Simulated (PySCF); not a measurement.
**Stationary points of ThO₂**

Level of theory: PySCF, PBE0, basis Th Stuttgart RSC 1997 with ECP60, O def2-SVP (scalar-relativistic core potentials, no spin–orbit coupling, density fitting).

Relaxations began from a few typed shapes. The search is not exhaustive: other isomers or separated fragments can lie lower, and high-lying points may rest on an excited occupation.

```json
{"spin": "singlet", "group": "C2v", "bonds": "Th–O 1.889 Å (×2)", "angles": "O–Th–O 118.4°", "imaginary modes (cm⁻¹)": "none", "ΔE (kJ/mol)": "0.0", "ΔE with ZPE (kJ/mol)": "0.0"}
{"spin": "singlet", "group": "D∞h", "bonds": "Th–O 1.886 Å (×2)", "angles": "O–Th–O 180.0°", "imaginary modes (cm⁻¹)": "137i, 137i", "ΔE (kJ/mol)": "36.1", "ΔE with ZPE (kJ/mol)": "–"}
{"spin": "singlet (closed shell, unstable to spin polarisation)", "group": "C2v", "bonds": "O–O 1.461 Å, Th–O 2.059 Å (×2)", "angles": "O–O–Th 69.2° (×2), O–Th–O 41.6°", "imaginary modes (cm⁻¹)": "none", "ΔE (kJ/mol)": "504.4", "ΔE with ZPE (kJ/mol)": "506.1"}
```

The lowest minimum found is the singlet C2v: Th–O 1.889 Å (×2); O–Th–O 118.4°.

Formally Th is in oxidation state +4, with 0 electrons left for the f, d and s shells; the Mulliken f population is 1.03.

For the lowest minimum: no spin–orbit coupling is included, which matters more the heavier the element.

Cost: 3 timed runs behind this (inputs of 3 atoms) took 18 to 23 s of wall time each, on 4 threads (processor not recorded).
